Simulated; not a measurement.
The numbers below are computed, except where a source is named.
Isoelectronic series with 10 electrons, each ion in its NIST ground configuration. Level of theory: scalar-relativistic Kohn-Sham, PBE, spin-polarised, spherical densities, point nucleus (a radial shooting solver on a logarithmic mesh with Libxc functionals). Total energies (hartree) and mean radii <r> (bohr):

ion    configuration  E (hartree)       2p       2s       1s
Pu84+           [Ne]  -19043.4382  0.05107  0.05470  0.01319
Bk87+           [Ne]  -20511.9965  0.04912  0.05210  0.01256
Fm90+           [Ne]  -22065.7888  0.04728  0.04960  0.01195
Lr93+           [Ne]  -23712.1780  0.04554  0.04720  0.01137
Sg96+           [Ne]  -25460.1041  0.04390  0.04489  0.01080
Mt99+           [Ne]  -27320.6193  0.04235  0.04265  0.01024

Cost: 6 timed runs behind this needed 0.14 to 5.3 s of wall time each (median 0.14 s), on one thread of Arm Neoverse N1. The hosts were shared, so the times are rough.
